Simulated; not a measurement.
A structure relaxed at PBE0-D4/def2-TZVP, charge 0, multiplicity 1:

```xyz
14

O     1.290   -1.517   -0.505
Si    0.498   -0.556   -1.615
C     0.005    1.100   -0.918
C    -0.462    1.374    0.307
Si   -0.838    0.208    1.720
O    -0.805   -1.374    1.304
H     2.192   -1.275   -0.290
H     1.403   -0.299   -2.768
H    -0.665   -1.362   -2.050
H     0.136    1.939   -1.606
H    -0.672    2.423    0.534
H    -2.210    0.499    2.203
H     0.126    0.529    2.814
H     0.001   -1.688    0.870
```

**Question.** Give its formula and SMILES.

**Answer.** C2H8O2Si2, `O[SiH2]/C=C\[SiH2]O`.

**Question.** Point group (tolerance 0.08 Å, 0.16 Å for H)?

**Answer.** C1.

**Question.** Summarise the bond lengths by kind.

**Answer.** 2 × O–Si 1.636 to 1.668 Å; 2 × H–O 0.959 to 0.968 Å; 2 × C–Si 1.863 to 1.870 Å; 4 × H–Si 1.480 to 1.493 Å; 1 × C–C 1.339 Å; 2 × C–H 1.093 to 1.094 Å.

Program: an electronic-structure code.

Wall-clock time of a run on this molecule (14 atoms): PBE0-D4/def2-TZVP relaxation, 77 s. It ran on one NVIDIA H100 GPU, with 2 threads of AMD EPYC 7R13. The host and GPU were shared with other jobs. The program was a development build.
